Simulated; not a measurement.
The numbers below are computed, except where a source is named.
Task: The mean radii <r> (bohr) of the occupied orbitals of an atom or ion are listed with their occupations. Code: a radial shooting solver on a logarithmic mesh with Libxc functionals. Model: Dirac Kohn-Sham, LDA (Slater exchange, VWN5 correlation), spin-unpolarised, spherical densities, finite nucleus; Fermi nuclear charge, rms radius of each element as measured or else 0.836 A^(1/3) + 0.57 fm.

| orbital | occ. | <r> |
|---|---|---|
| 1s1/2 | 2 | 0.01241 |
| 2s1/2 | 2 | 0.05119 |
| 2p1/2 | 2 | 0.04101 |
| 2p3/2 | 4 | 0.05209 |
| 3s1/2 | 2 | 0.1337 |
| 3p1/2 | 2 | 0.1250 |
| 3p3/2 | 4 | 0.1448 |
| 3d3/2 | 4 | 0.1244 |
| 3d5/2 | 6 | 0.1301 |
| 4s1/2 | 2 | 0.2889 |
| 4p1/2 | 2 | 0.2859 |
| 4p3/2 | 4 | 0.3242 |
| 4d3/2 | 4 | 0.3184 |
| 4d5/2 | 6 | 0.3295 |
| 4f5/2 | 6 | 0.3132 |
| 4f7/2 | 8 | 0.3186 |
| 5s1/2 | 2 | 0.5899 |
| 5p1/2 | 2 | 0.6085 |
| 5p3/2 | 4 | 0.6897 |
| 5d3/2 | 4 | 0.7580 |
| 5d5/2 | 6 | 0.7861 |
| 6s1/2 | 1 | 1.294 |
| 6p1/2 | 2 | 1.431 |
| 6p3/2 | 4 | 1.671 |
| 5f5/2 | 6 | 1.124 |
| 5f7/2 | 4 | 1.157 |

Name the element and its charge. Open shells, if any, fill j = l - 1/2 first.

Result: Z = 98, californium, charge +3: Cf3+ in [Xe] 4f14 5d10 5f10 6s1 6p6. The 1s radius gives Z: for a bare nucleus <r> = (2 gamma + 1)/(2Z) with gamma = sqrt(1 - (Z/c)^2), 0.01223 bohr for Z = 98, and screening makes it slightly larger (0.01241 here). The occupations add up to 95, and the charge is Z minus that.

Timing: the calculation behind this needed 0.27 s (wall time) on one thread (processor not recorded).
